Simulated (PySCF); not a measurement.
Two species compared at the same levels of theory.

First species: C5H7ClN2Si.
SMILES: `C=NC[Si@@H](Cl)/C=C/C#N`

Second species: C5H10OSi.
Structure used (GFN2-xTB), in Å, numbered top down from 1:
```
atom  x, y, z in Å
C1    -2.6647    0.3201   -0.9196
C2    -1.8063    0.1074    0.0531
Si3   -1.2105   -0.6294    1.6508
C4    -0.3531    0.4168    0.3065
C5     0.6524   -0.2348   -0.6228
O6     1.7500   -0.8216    0.0488
C7     2.6009    0.1078    0.6681
H8    -3.6796   -0.0443   -0.8796
H9    -2.3959    0.8792   -1.8064
H10   -0.9184   -2.0477    1.7130
H11   -1.5510    0.0476    2.8918
H12   -0.1386    1.4639    0.5025
H13    1.0199    0.4903   -1.3670
H14    0.1770   -1.0652   -1.1508
H15    3.4433   -0.4588    1.0608
H16    2.9663    0.8505   -0.0528
H17    2.1011    0.6304    1.4916
```

Levels: CAM-B3LYP/def2-SVPD for dipole moment, HOMO energy, LUMO energy, HOMO–LUMO gap, static isotropic polarisability and electronic spatial extent ⟨r²⟩ about the centre of nuclear charge; TDDFT CAM-B3LYP/def2-SVPD for lowest singlet excitation; TDA CAM-B3LYP/def2-SVPD for lowest triplet excitation (Tamm–Dancoff); GFN2-xTB for rotational constant A and rotational constant C. Geometries: GFN2-xTB. All species are isolated and taken at one optimised geometry, non-relativistic unless stated. Electronic properties by PySCF.

Dipoles, sizes and rotational constants follow the conformer. The torsions of the flexible species, by atom-mapped SMILES:
- `[CH2:1]=[N:2][CH2:3][Si@@H:4]([Cl:5])/[CH:6]=[CH:7]/[C:8]#[N:9]`: C1–N2–C3–Si4 -110°, N2–C3–Si4–Cl5 -174°, C3–Si4–C6–C7 24°
- `[CH2:1]=[C:2]1[SiH2:3][C@H:4]1[CH2:5][O:6][CH3:7]`: Si3–C4–C5–O6 -59°, C4–C5–O6–C7 -68°

Values for the first species:

```
Dipole moment                                                     : 5.32 D
HOMO energy                                                       : -9.32 eV
LUMO energy                                                       : -0.93 eV
HOMO–LUMO gap                                                     : 8.39 eV
Lowest singlet excitation                                         : 4.93 eV
Lowest triplet excitation (Tamm–Dancoff)                          : 3.56 eV
Static isotropic polarisability                                   : 112.3 au
Electronic spatial extent ⟨r²⟩ about the centre of nuclear charge : 2164 bohr²
Rotational constant A                                             : 1.214 GHz
Rotational constant C                                             : 0.484 GHz
```

Problem. Estimate the same properties for the second species, and the change in each.

Solution. 
```csv
property,first,second,second less first
dipole moment,5.32 D,1.16 D,-4.16 D
HOMO energy,-9.32 eV,-8.36 eV,+0.96 eV
LUMO energy,-0.93 eV,0.60 eV,+1.53 eV
HOMO–LUMO gap,8.39 eV,8.96 eV,+0.57 eV
lowest singlet excitation,4.93 eV,5.16 eV,+0.23 eV
lowest triplet excitation (Tamm–Dancoff),3.56 eV,4.12 eV,+0.56 eV
static isotropic polarisability,112.3 au,93.4 au,-18.9 au
electronic spatial extent ⟨r²⟩ about the centre of nuclear charge,2164 bohr²,1119 bohr²,-1045 bohr²
rotational constant A,1.214 GHz,3.756 GHz,+2.542 GHz
rotational constant C,0.484 GHz,1.104 GHz,+0.620 GHz
```

On the first: S1 lies 3.46 eV below the HOMO–LUMO gap; its leading configuration is HOMO→LUMO+1, weight 0.75. The polarisability is 16.65 Å³ as a volume (1 au = 0.148185 Å³), or 1.37 au for each of the 82 electrons.

On the second: In wavenumbers S1 is 41600 cm⁻¹ (1 eV = 8065.54 cm⁻¹). The dipole matches unit charges of opposite sign 0.24 Å apart (1 e·Å = 4.8032 D).

Time and hardware: of two timed runs behind this (TDDFT CAM-B3LYP/def2-SVPD; inputs of 16 to 17 atoms), the shorter took 96 s of wall time and the longer 2.1 min, on one thread of Arm Neoverse N1. The hosts were shared, so the times are rough.
